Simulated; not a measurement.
Reactions of `C[SiH2]B(N)Cl`.

Gas-phase electronic energies from the program, PBE0-D4/def2-TZVP geometries. CCSD(T)/CBS is the MP2 limit (def2-TZVPP, def2-QZVPP) plus CCSD(T) − MP2 in def2-TZVPP, frozen cores. This one scheme is used for every species. For Br outer-core shells are correlated without core-valence functions, which leaves a few kJ/mol of doubt a bond. Scalar relativity is left out up to krypton. One conformer a species, not always the lowest.

Problem. Order these by ΔE at CCSD(T)/CBS, lowest first. (Best estimate.)
A. `C[SiH2]B(N)Cl` + `CCO` → `CCO[SiH2]C` + `NBCl`
B. `C[SiH2]B(N)Cl` → `CB(N)[SiH2]Cl`
C. `C[SiH2]B(N)Cl` → `BN(C)[SiH2]Cl`
D. `C[SiH2]B(N)Cl` + HBr → `NB(Cl)Br` + `C[SiH3]`
E. `C[SiH2]B(N)Cl` + NH₃ → `NB(N)Cl` + `C[SiH3]`
F. `C[SiH2]B(N)Cl` + `OCBCl` → `C[SiH2]BCl` + `NB(Cl)CO`
G. `C[SiH2]B(N)Cl` + H–F → `C[SiH2]B(N)F` + HCl
H. `C[SiH2]B(N)Cl` → `C[SiH2]NBCl`

Solution. A (-114.1 kJ/mol), E (-99.9 kJ/mol), D (-84.6 kJ/mol), H (-66.3 kJ/mol), G (-33.5 kJ/mol), B (-11.3 kJ/mol), C (-0.9 kJ/mol), F (+8.9 kJ/mol).

Largest T1 diagnostic: 0.012, for `C[SiH2]BCl`.

Wall-clock times of runs on species here: PBE0-D4/def2-TZVP vibrational analysis (16 runs), 1.2 s to 3.4 min each. They ran on 2 to 4 threads of various AMD EPYC, Arm Neoverse and Intel Xeon processors (where recorded). Some shared hosts; development build.
